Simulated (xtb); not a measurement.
H$_{7}$Si$_{3}$, charge +1, singlet, geometry from GFN2-xTB (a state made from the parent by changing its charge); GFN0-xTB (xtb).

The xtb input:
```
$ xtb mol.xyz --gfn 0 --chrg 1 --ohess --json

# file mol.xyz
10

Si     1.99021143     0.48810223    -0.27569413
Si     0.02973324    -0.83196335    -0.18771791
Si    -1.95702212     0.31208490     0.45284327
H      3.42755488     0.24164392    -0.08415758
H      2.00307832     1.91755025    -0.60949375
H      0.09035199    -1.37894484    -1.55796462
H      0.50634798    -1.92392707     0.68489403
H     -3.04730110    -0.65603819     0.44410341
H     -2.15722693     1.38834973    -0.51630882
H     -1.70372071     0.85623309     1.78689012
```

Output, abridged:

```
   ID    Z sym.   atoms
    1   14 Si     1-3
    2    1 H      4-10

           -------------------------------------------------
          |                Calculation Setup                |
           -------------------------------------------------

           -------------------------------------------------
          |                 G F N 0 - x T B                 |
           -------------------------------------------------

          ...................................................
          :                      SETUP                      :
          :.................................................:
          :  # basis functions                  44          :
          :  # atomic orbitals                  41          :
          :  # shells                           23          :
          :  # electrons                        18          :
          :  electronic temp.          300.0000000     K    :
          :  accuracy                    1.0000000          :
          :  -> integral cutoff          0.2500000E+02      :
          :  -> integral neglect         0.1000000E-07      :
          ...................................................

         :::::::::::::::::::::::::::::::::::::::::::::::::::::
         ::                     SUMMARY                     ::
         :::::::::::::::::::::::::::::::::::::::::::::::::::::
         :: total energy              -7.663102408508 Eh    ::
         :: gradient norm              0.033795528338 Eh/a0 ::
         :: HOMO-LUMO gap              1.624830307598 eV    ::
         ::.................................................::
         :: H0 energy                 -9.009572123106 Eh    ::
         :: repulsion energy           0.089864661049 Eh    ::
         :: electrostat energy         1.258588824835 Eh    ::
         :: -> Gsolv                   0.000000000000 Eh    ::
         ::    -> Gsasa                0.000000000000 Eh    ::
         ::    -> Gshift               0.000000000000 Eh    ::
         :: dispersion energy         -0.001983771285 Eh    ::
         :: short-range corr.          0.000000000000 Eh    ::
         :: add. restraining           0.000000000000 Eh    ::
         :: total charge               1.000000000000 e     ::
         :::::::::::::::::::::::::::::::::::::::::::::::::::::

      -----------------------------------------------------------
     |                   =====================                   |
     |                        A N C O P T                        |
     |                   =====================                   |
     |               Approximate Normal Coordinate               |
     |                Rational Function Optimizer                |
      -----------------------------------------------------------
      -----------------------------------------------------------
     |                   =====================                   |
     |                        A N C O P T                        |
     |                   =====================                   |
     |               Approximate Normal Coordinate               |
     |                Rational Function Optimizer                |
      -----------------------------------------------------------

          ...................................................
          :                      SETUP                      :
          :.................................................:
          :   optimization level            normal          :
          :   max. optcycles                   200          :
          :   ANC micro-cycles                  20          :
          :   degrees of freedom                24          :
          :.................................................:
          :   RF solver                   davidson          :
          :   write xtbopt.log                true          :
          :   linear?                        false          :
          :   energy convergence         0.5000000E-05 Eh   :
          :   grad. convergence          0.1000000E-02 Eh/α :
          :   maxmium RF displ.          1.0000000          :
          :   Hlow (freq-cutoff)         0.1000000E-01      :
          :   Hmax (freq-cutoff)         5.0000000          :
          :   S6 in model hess.         20.0000000          :
          ...................................................

generating ANC from exact Hessian ...
Using Lindh-Hessian (1995)
 Shifting diagonal of input Hessian by    1.0242396373957992E-002
 Lowest  eigenvalues of input Hessian
    0.000000    0.010000    0.010065    0.000000    0.000000    0.000000
    0.000000    0.000000    0.010319    0.010532    0.011223    0.011824
    0.012395    0.012667    0.013108    0.013613    0.017656    0.029605
 Highest eigenvalues
    0.432864    0.472892    0.533384    0.535625    0.601441    0.617326

........................................................................
.............................. CYCLE    1 ..............................
........................................................................
 * total energy  :    -7.6631024 Eh     change        0.0000000E+00 Eh
   gradient norm :     0.0337943 Eh/α   predicted     0.0000000E+00 (   0.00%)
   displ. norm   :     0.5098580 α      lambda       -0.1405184E-01
   maximum displ.:     0.3178765 α      in ANC's #12, #16, #9, ...

........................................................................
.............................. CYCLE    2 ..............................
........................................................................
 * total energy  :    -7.6680100 Eh     change       -0.4907582E-02 Eh
   gradient norm :     0.0299450 Eh/α   predicted    -0.8852350E-02 (  80.38%)
   displ. norm   :     0.2272905 α      lambda       -0.4017749E-02
   maximum displ.:     0.1453766 α      in ANC's #16, #11, #4, ...

........................................................................
[...]
 * total energy  :    -7.6690411 Eh     change       -0.1031099E-02 Eh
 * total energy  :    -7.6694597 Eh     change       -0.4186536E-03 Eh
 * total energy  :    -7.6695575 Eh     change       -0.9772265E-04 Eh
 * total energy  :    -7.6696234 Eh     change       -0.6596686E-04 Eh
 * total energy  :    -7.6696452 Eh     change       -0.2180156E-04 Eh
 * total energy  :    -7.6696683 Eh     change       -0.2309465E-04 Eh
 * total energy  :    -7.6696798 Eh     change       -0.1148571E-04 Eh
 * total energy  :    -7.6696948 Eh     change       -0.1495360E-04 Eh
 * total energy  :    -7.6697050 Eh     change       -0.1023676E-04 Eh
 * total energy  :    -7.6697141 Eh     change       -0.9056154E-05 Eh
 * total energy  :    -7.6697236 Eh     change       -0.9556599E-05 Eh
 * total energy  :    -7.6697286 Eh     change       -0.4967384E-05 Eh
   *** GEOMETRY OPTIMIZATION CONVERGED AFTER 14 ITERATIONS ***
         :: total energy              -7.669728584609 Eh    ::
[...]
     7   1 H    0.923 --     2 Si   0.828
     8   1 H    0.908 --     3 Si   0.860
     9   1 H    0.908 --     3 Si   0.864
    10   1 H    0.908 --     3 Si   0.863
 ---------------------------------------------------------------------------

Topologies differ in total number of bonds
Writing topology from bond orders to xtbtopo.mol

 dipole moment from electron density (au)
     X       Y       Z
   3.4006   0.7745  -0.6418  total (Debye):    9.014

           -------------------------------------------------
          |               Frequency Printout                |
           -------------------------------------------------
 projected vibrational frequencies (cm⁻¹)
Molecule has no symmetry elements
It seems to be the C1 point group
eigval :       -0.00    -0.00    -0.00    -0.00     0.00     0.00
eigval :      -64.76    39.70    76.59   236.94   289.48   344.74
eigval :      374.62   392.16   416.05   495.72   504.27   555.81
eigval :      739.25   794.60   807.78   810.57   833.96  1835.10
eigval :     1888.12  1902.41  1913.92  1975.97  2039.07  2116.12
 reduced masses (amu)
   1: 20.30   2: 21.18   3: 25.66   4: 25.81   5: 23.74   6: 25.60   7:  2.73   8:  3.13
   9: 21.54  10:  3.33  11:  3.31  12:  6.46  13:  5.52  14:  7.16  15: 22.24  16:  8.29
  17: 11.51  18: 11.07  19:  3.96  20:  2.34  21:  1.95  22:  2.02  23:  2.63  24:  1.98
  25:  1.92  26:  1.93  27:  1.56  28:  1.35  29:  2.10  30:  1.59
 IR intensities (km·mol⁻¹)
   1:  3.27   2:  1.04   3:  9.16   4:  8.92   5:  1.40   6:  8.42   7:  0.04   8:  0.16
   9:  0.25  10:  5.62  11:  0.72  12:  1.58  13:  0.78  14:  1.00  15:  0.73  16:  1.63
  17:  2.39  18:  0.81  19:  5.84  20:  1.65  21:  1.64  22:  1.76  23:  1.86  24: 50.14
  25: 64.03  26: 56.32  27: 68.66  28:163.67  29: 70.09  30:178.72
 Raman intensities (Ä⁴*amu⁻¹)
   1:  0.00   2:  0.00   3:  0.00   4:  0.00   5:  0.00   6:  0.00   7:  0.00   8:  0.00
   9:  0.00  10:  0.00  11:  0.00  12:  0.00  13:  0.00  14:  0.00  15:  0.00  16:  0.00
  17:  0.00  18:  0.00  19:  0.00  20:  0.00  21:  0.00  22:  0.00  23:  0.00  24:  0.00
  25:  0.00  26:  0.00  27:  0.00  28:  0.00  29:  0.00  30:  0.00
 output can be read by thermo (or use thermo option).
 writing <g98.out> molden fake output.
 recommended (thermochemical) frequency scaling factor: 1.0
           -------------------------------------------------
          |             Thermodynamic Functions             |
           -------------------------------------------------

c1  symmetry found (for desy threshold:  0.10E+00) used in thermo

          ...................................................
          :                      SETUP                      :
          :.................................................:
          :  # frequencies                          23      :
          :  # imaginary freq.                       1      :
          :  linear?                             false      :
          :  only rotor calc.                    false      :
          :  symmetry                               c1      :
          :  rotational number                       1      :
          :  scaling factor                  1.0000000      :
          :  rotor cutoff                   50.0000000 cm⁻¹ :
          :  imag. cutoff                  -20.0000000 cm⁻¹ :
          :.................................................:

    mode    ω/cm⁻¹     T·S(HO)/kcal·mol⁻¹    T·S(FR)/kcal·mol⁻¹   T·S(vib)
   ------------------------------------------------------------------------
       1     39.70    -1.57246 ( 28.44%)    -1.12427 ( 71.56%)    -1.25173
       2     76.59    -1.18560 ( 84.63%)    -0.92992 ( 15.37%)    -1.14629
       3    236.94    -0.54435 ( 99.80%)    -0.59556 (  0.20%)    -0.54445
       4    289.48    -0.44036 ( 99.91%)    -0.53624 (  0.09%)    -0.44045
   ------------------------------------------------------------------------

   temp. (K)  partition function   enthalpy   heat capacity  entropy
                                   cal/mol     cal/K/mol   cal/K/mol   J/K/mol
 298.15  VIB   105.                 3091.812     19.613     18.413
         ROT  0.142E+06              888.752      2.981     26.555
         INT  0.149E+08             3980.564     22.594     44.968
         TR   0.844E+27             1481.254      4.968     39.429
         TOT                        5461.8178    27.5622    84.3969   353.1168

       T/K    H(0)-H(T)+PV         H(T)/Eh          T*S/Eh         G(T)/Eh
   ------------------------------------------------------------------------
    298.15    0.870396E-02    0.574179E-01    0.400997E-01    0.173181E-01
   ------------------------------------------------------------------------

         :::::::::::::::::::::::::::::::::::::::::::::::::::::
         ::                  THERMODYNAMIC                  ::
         :::::::::::::::::::::::::::::::::::::::::::::::::::::
         :: total free energy          -7.652410440022 Eh   ::
         ::.................................................::
         :: total energy               -7.669728584609 Eh   ::
         :: zero point energy           0.048713892155 Eh   ::
         :: G(RRHO) w/o ZPVE           -0.031395747568 Eh   ::
         :: G(RRHO) contrib.            0.017318144586 Eh   ::
         :::::::::::::::::::::::::::::::::::::::::::::::::::::
imag cut-off (cm-1) :    5.00
 found            1  significant imaginary frequency
 writing imag mode distorted coords to xtbhess.xyz
 for further optimization.

optimized geometry written to: xtbopt.xyz

           -------------------------------------------------
          | TOTAL ENERGY               -7.669728584609 Eh   |
          | TOTAL ENTHALPY             -7.612310731741 Eh   |
          | TOTAL FREE ENERGY          -7.652410440022 Eh   |
          | GRADIENT NORM               0.000448324342 Eh/α |
          | HOMO-LUMO GAP               1.698857827901 eV   |
           -------------------------------------------------

normal termination of xtb
```
